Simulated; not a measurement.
The numbers below are computed, except where a source is named.
Dispersion coefficients C6 (hartree bohr^6) between ground-configuration atoms and ions, from the Casimir-Polder integral (3/pi) of alpha_A(iw) alpha_B(iw). Code: a radial shooting solver on a logarithmic mesh with Libxc functionals. Model: scalar-relativistic Kohn-Sham, exchange-only LDA, spin-polarised, spherical densities, finite nucleus; open shells are filled with parallel spins first (spin-orbit coupling, left out, can overturn this in heavy ions); Fermi nuclear charge, rms radius of each element as measured or else 0.836 A^(1/3) + 0.57 fm. Response by self-consistent Sternheimer equations with the Hartree and adiabatic exchange-only LDA kernel, the relativistic mass of each level held fixed and spin-orbit coupling left out. For heavy and open-shell atoms this level of theory can miss by tens of per cent.

| C6 | Ba2+ | B+ | Ir | Te | Hs3+ | At |
|---|---|---|---|---|---|---|
| Ba2+ | 81.16 |  |  |  |  |  |
| B+ | 44.23 | 30.06 |  |  |  |  |
| Ir | 191.9 | 127.4 | 544.8 |  |  |  |
| Te | 184.8 | 122.3 | 521.0 | 499.6 |  |  |
| Hs3+ | 91.23 | 50.43 | 219.2 | 210.7 | 103.1 |  |
| At | 200.9 | 129.6 | 552.9 | 530.7 | 228.5 | 565.3 |

Static polarisabilities (bohr^3): Ba2+ ([Xe]) 10.96, B+ ([He] 2s2) 10.94, Ir ([Xe] 4f14 5d7 6s2) 49.71, Te ([Kr] 4d10 5s2 5p4) 44.70, Hs3+ ([Rn] 5f14 6d4 7s1) 13.31, At ([Hg] 6p5) 44.98. The combination rule 2 Ca Cb / ((alpha_b/alpha_a) Ca + (alpha_a/alpha_b) Cb) gives 551.1 for Ir-At, against 552.9 from the integral.

Time and hardware: 6 timed runs behind this took 0.21 to 5.5 s of wall time each (median 2.4 s), on one thread (processor not recorded).
